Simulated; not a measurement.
Values are calculated unless marked as measured or tabulated.
Neutral carbon, configuration [He] 2s2 2p2 (the NIST ground configuration). Level of theory: Dirac Kohn-Sham, LDA (Slater exchange, Perdew-Wang correlation), spin-unpolarised, spherical densities, finite nucleus; open shells are shared between the two j in proportion to 2j + 1; Fermi nuclear charge, rms radius 2.4702 fm (a radial shooting solver on a logarithmic mesh with Libxc functionals).

Unscreened Slater integrals over Kohn-Sham orbitals (hartree). Large and small components are both included. Empty in this configuration: 3s1/2.

F0(2p3/2,2p3/2): 0.51994
F2(2p3/2,2p3/2): 0.22951
F0(2p3/2,2p1/2): 0.52015
G2(2p3/2,2p1/2): 0.22957
F0(2p3/2,2s1/2): 0.54534
G1(2p3/2,2s1/2): 0.33133
F0(2p3/2,1s1/2): 0.76312
G1(2p3/2,1s1/2): 0.069297
F0(2p3/2,3s1/2): 0.14157
G1(2p3/2,3s1/2): 0.0078461
F0(2p1/2,2p1/2): 0.52035
F0(2p1/2,2s1/2): 0.54556
G1(2p1/2,2s1/2): 0.33145
F0(2p1/2,1s1/2): 0.76378
G1(2p1/2,1s1/2): 0.069418
F0(2p1/2,3s1/2): 0.14158
G1(2p1/2,3s1/2): 0.0078365
F0(2s1/2,2s1/2): 0.57574
F0(2s1/2,1s1/2): 0.82097
G0(2s1/2,1s1/2): 0.057405
F0(2s1/2,3s1/2): 0.14244
G0(2s1/2,3s1/2): 0.0050578
F0(1s1/2,1s1/2): 3.4621
F0(1s1/2,3s1/2): 0.14993
G0(1s1/2,3s1/2): 0.0019057
F0(3s1/2,3s1/2): 0.10056

Run time: the calculation behind this took 0.06 s of wall time on one thread (processor not recorded).
